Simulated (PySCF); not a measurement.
C2H5FO2Si, SMILES O1COC1([SiH3])F.

Geometry optimised at B3LYP-D3(BJ)/def2-SVP. This is a generated structure with no PubChem entry under its InChIKey; it may be hypothetical.

Two levels are set side by side: PBE/def2-TZVP (PySCF) and r2SCAN/def2-TZVP (PySCF). Same geometry, gas phase. Differences are taken from unrounded values.

```csv
quantity,r2SCAN,PBE,PBE minus r2SCAN
orbital gap (eV),6.56,5.91,-0.65
highest occupied level (eV),-6.86,-6.57,0.29
lowest empty level (eV),-0.30,-0.66,-0.36
dipole moment (D),1.77,1.71,-0.07
mean polarisability (bohr³),57.4,59.3,1.9
```

Rough cost on one machine, each run with all the roots and properties that it gave: r2SCAN against PBE about 4 times.
